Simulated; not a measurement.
Values are calculated unless marked as measured or tabulated.
At32+, 53 electrons, occupied as [Kr] 4d10 4f7.

Level of theory: Dirac Kohn-Sham, BLYP, spin-unpolarised, spherical densities, finite nucleus; open shells fill j = l - 1/2 first; Fermi nuclear charge, rms radius 5.5391 fm (a radial shooting solver on a logarithmic mesh with Libxc functionals).

Energy parts (Ry):
| part | energy |
|---|---|
| total | -44796.8226 |
| kinetic | 52981.6056 |
| electron-nucleus | -109537.1904 |
| Hartree | 12503.2903 |
| exchange-correlation | -744.5281 |

Orbitals (lengths in bohr, moments of r in powers of bohr; r(max) is where P^2 peaks; r(90%) holds 90 % of the orbital's charge):
| orbital | occ. | eigenvalue (Ry) | r(90%) | r(max) | <r> |
|---|---|---|---|---|---|
| 1s1/2 | 2 | -7114.750 | 0.0281 | 0.009301 | 0.01529 |
| 2s1/2 | 2 | -1355.822 | 0.100 | 0.05456 | 0.06359 |
| 2p1/2 | 2 | -1307.775 | 0.0872 | 0.03964 | 0.05195 |
| 2p3/2 | 4 | -1116.596 | 0.0995 | 0.04770 | 0.06125 |
| 3s1/2 | 2 | -391.8585 | 0.243 | 0.1534 | 0.1649 |
| 3p1/2 | 2 | -370.0273 | 0.235 | 0.1426 | 0.1555 |
| 3p3/2 | 4 | -326.6687 | 0.257 | 0.1587 | 0.1721 |
| 3d3/2 | 4 | -290.9912 | 0.232 | 0.1229 | 0.1492 |
| 3d5/2 | 6 | -281.8631 | 0.238 | 0.1272 | 0.1542 |
| 4s1/2 | 2 | -148.8583 | 0.501 | 0.3382 | 0.3515 |
| 4p1/2 | 2 | -139.2007 | 0.504 | 0.3342 | 0.3495 |
| 4p3/2 | 4 | -127.2752 | 0.545 | 0.3638 | 0.3792 |
| 4d3/2 | 4 | -111.6070 | 0.548 | 0.3504 | 0.3732 |
| 4d5/2 | 6 | -109.2504 | 0.560 | 0.3588 | 0.3818 |
| 4f5/2 | 6 | -89.32138 | 0.547 | 0.3022 | 0.3607 |
| 4f7/2 | 1 | -88.68471 | 0.552 | 0.3056 | 0.3645 |

The highest occupied level is 4f7/2 at -1206.6 eV. The electron density at the nucleus is 3.5e+06 e/bohr^3. For comparison, the ionisation energy in NIST's Atomic Spectra Database is 1250 eV (theoretical). In exact Kohn-Sham theory the highest level is minus the ionisation energy, but local and semilocal functionals leave it too shallow, through self-interaction and a potential that decays too fast; potentials with the right tail come closer.

Beside tabulated values, note that spin-unpolarised runs miss the spin-polarisation part of the exchange energy of open shells.

Cost: the run behind this took 0.12 s of wall time on one thread (processor not recorded).
